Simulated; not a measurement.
Values are calculated unless marked as measured or tabulated.
All-electron atom: Zn I in [Ar] 3d10 4s2 (the NIST ground configuration).

Level of theory: scalar-relativistic Kohn-Sham, LB94 model potential, spin-polarised, spherical densities, finite nucleus; Fermi nuclear charge, rms radius 3.9283 fm (a radial shooting solver on a logarithmic mesh with Libxc functionals).

Energy parts (Ry):
part                   energy
kinetic            3667.96216
electron-nucleus  -8685.91813
Hartree            1569.72805
(The LB94 potential has no energy functional, so no total or exchange-correlation energy is given.)

Orbitals (lengths in bohr, moments of r in powers of bohr; <r^-3> diverges for s and p1/2):
orbital  occ.  eigenvalue (Ry)     <r^-3>       <r^4>    <1/r>
1s          2        -706.1260          -  0.00002947    30.27
2s          2        -86.80149          -    0.006207    6.593
2p          6        -75.51835      805.7    0.004578    6.489
3s          2         -9.94054          -      0.4777    2.076
3p          6         -6.60456      103.0      0.6512    1.928
3d         10         -1.25215      9.853       3.172    1.533
4s          2         -0.77825          -       90.72   0.5295
4p          0         -0.35954      3.280       441.3   0.3614
4d          0         -0.09584    0.03379       23010   0.1262
4f          0         -0.04925  0.0002356      370200  0.05294
5s          0         -0.17932          -        6546   0.1735

The highest occupied level is 4s at -10.589 eV. The electron density at the nucleus is 2.534e+04 e/bohr^3 (large components only). The density falls to 0.001 e/bohr^3 at r = 4.04 bohr.

Run time: the run behind this took 4.7 s (wall time) on one thread (processor not recorded).
